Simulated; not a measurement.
Someone proposes this structure and relaxes it. WF4(OH), ligands placed rigidly round W1: pentagonal planar.

```xyz
7

W     -0.1266     0.3396    -0.0110
F      1.7199     0.3396    -0.0110
F      0.4766     2.1960    -0.0110
F     -1.7008     1.4832    -0.0110
F     -1.6089    -0.7374    -0.0110
O      0.4281    -1.3675    -0.0110
H      0.8117    -2.2534     0.0658
```
Charge 0, spin multiplicity 2.

Method: PBE0/def2-TZVP with def2 ECPs, unrestricted.

After 18 energy evaluations the energy has fallen by 339.1 kJ/mol and the intended bonds are there, in a shape that is distorted trigonal bipyramidal, trans F/F. The end point (Cs): minimum.

Final geometry:
Bonds (Å): W1–F2 1.902, W1–F3 1.830, W1–F4 1.882, W1–F5 1.830, W1–O6 1.854, O6–H7 0.971; angles (°): F2–W1–F3 90.2, F2–W1–F4 179.4, F2–W1–F5 90.2, F2–W1–O6 84.7, F3–W1–F4 89.5, F3–W1–F5 135.6, F3–W1–O6 112.1, F4–W1–F5 89.5, F4–W1–O6 96.0, F5–W1–O6 112.1, W1–O6–H7 113.7.

At the end point <S²> = 0.75. Spin–orbit coupling is left out, which matters for heavy atoms. The multiplicity was held at 2; other spin states were not compared, and one may lie lower. Bonds are judged by distance (1.2 times the sum of covalent radii, 1.32 for bridging hydrogen, 1.5 where pieces are held stiffly; atoms across a flat four-ring of two O, N, S or halogen bridges, and doubly bridged s-block atoms, are not joined).
